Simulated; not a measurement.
Reactions of CH$_{5}$NOSi$_{2}$ (`O=C[SiH]1N[SiH2]1`).

Computed with an electronic-structure code on PBE0-D4/def2-TZVP structures; ΔE is electronic, products minus reactants. CCSD(T)/CBS is the MP2 limit (def2-TZVPP, def2-QZVPP) plus CCSD(T) − MP2 in def2-TZVPP, frozen cores. This one scheme is used for every species, atoms too. Functionals use def2-TZVPP. B3LYP here is the variant with VWN-RPA as its local correlation; programs differ in this. No spin–orbit coupling; open shells (•) take unrestricted orbitals. Spin–orbit coupling would lower the free atoms: a little for C, O, Si. Scalar relativity is left out up to krypton. Each species was taken in one conformer, which may not be the lowest.

```csv
reaction,B3LYP-D4 (kJ/mol),r2SCAN-D4 (kJ/mol),MP2/CBS(def2) (kJ/mol)
`O=C[SiH]1N[SiH2]1` + HCl → `Cl[SiH]1N[SiH2]1` + `C=O`,-112,-112,-123
`O=C[SiH]1N[SiH2]1` → `O[SiH]1C=N[SiH2]1`,-89,-86,-105
`O=C[SiH]1N[SiH2]1` → C• + 5 H• + N• + O• + 2 Si•,3531,3537,3594
`O=C[SiH]1N[SiH2]1` + `[ZnH2]` → `[ZnH][SiH]1N[SiH2]1` + `C=O`,-32,-31,-39
`O=C[SiH]1N[SiH2]1` → `[SiH3]OC1=N[SiH2]1`,-3,0,-13
```

Question: Give the CCSD(T)/CBS values in the same order. (Best estimate.)

Answer: the program gave: -116, -102, 3527, -38, -6 kJ/mol.

Largest T1 diagnostic: 0.016, for `[ZnH2]`.

Wall times of runs on species here (2 to 10 atoms): PBE0-D4/def2-TZVPP single point (8 runs), 0.2 to 4.2 s each; CCSD(T)/def2-TZVPP single point (6 runs), 0.25 s to 2.4 min each. They ran on 2 to 4 threads of Arm Neoverse V1 or Arm Neoverse V2 (where recorded). Some hosts were shared, so the times are rough. The program was a development build.
